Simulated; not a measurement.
Stepwise reaction of `CB([SiH3])[SiH3]` with water, as a gas-phase model of exchange steps in deposition or etching. ΔE in kJ/mol; ΔG adds harmonic PBE0-D4 terms to CCSD(T)/CBS, at 1 bar.

Calculated with an electronic-structure code (gas phase, PBE0-D4/def2-TZVP geometries, no zero-point term in ΔE). CCSD(T)/CBS is the MP2 limit (def2-TZVPP, def2-QZVPP) plus CCSD(T) − MP2 in def2-TZVPP, frozen cores. This one scheme is used for every species. DFT in def2-TZVPP. B3LYP here is the variant with VWN-RPA as its local correlation; programs differ in this. One conformer a species, not always the lowest.

```tsv
step	reaction	PBE-D4	B3LYP-D4	ωB97M-V	CCSD(T)/CBS	ΔG(500 K)
2	`CB(O)[SiH3]` + H₂O → `CB(O)O` + SiH₄	-132.8	-148.7	-151.4	-143.5	-136.9
```

**Question.** Give the row of step 1, `CB([SiH3])[SiH3]` + H₂O → `CB(O)[SiH3]` + SiH₄. (Estimate.)

**Answer.** The calculation gave: 
| step | reaction | PBE-D4 | B3LYP-D4 | ωB97M-V | CCSD(T)/CBS | ΔG(500 K) |
| --- | --- | --- | --- | --- | --- | --- |
| 1 | `CB([SiH3])[SiH3]` + H₂O → `CB(O)[SiH3]` + SiH₄ | -148.4 | -159.9 | -163.0 | -152.9 | -141.6 |

**Question.** By hand: ΔE of the 2 steps together at CCSD(T)/CBS.

**Answer.** (-152.9) + (-143.5) = -296.4 kJ/mol, or -148.2 kJ/mol a step.

In ΔE each step is higher than the one before. All are downhill at CCSD(T)/CBS. ΔG lies between -141.6 and -136.9 kJ/mol a step. PBE-D4 differs from CCSD(T)/CBS by 4.5 to 10.7 kJ/mol a step. Isolated molecules leave out the surface, adducts and barriers. Largest T1 diagnostic: 0.013.

Wall-clock times of runs on species here (3 to 13 atoms): PBE0-D4/def2-TZVPP single point (5 runs), 0.2 to 3.8 s each on 2 threads, plus one NVIDIA H100 GPU for one of the runs; PBE0-D4/def2-TZVP vibrational analysis (5 runs), 0.8 s to 3.3 min each on 2 threads, plus one NVIDIA H100 GPU for one of the runs. They ran on AMD EPYC 7R13 or Intel Xeon Platinum 8259CL (where recorded). Some hosts and some GPUs were shared with other jobs. The program was a development build.
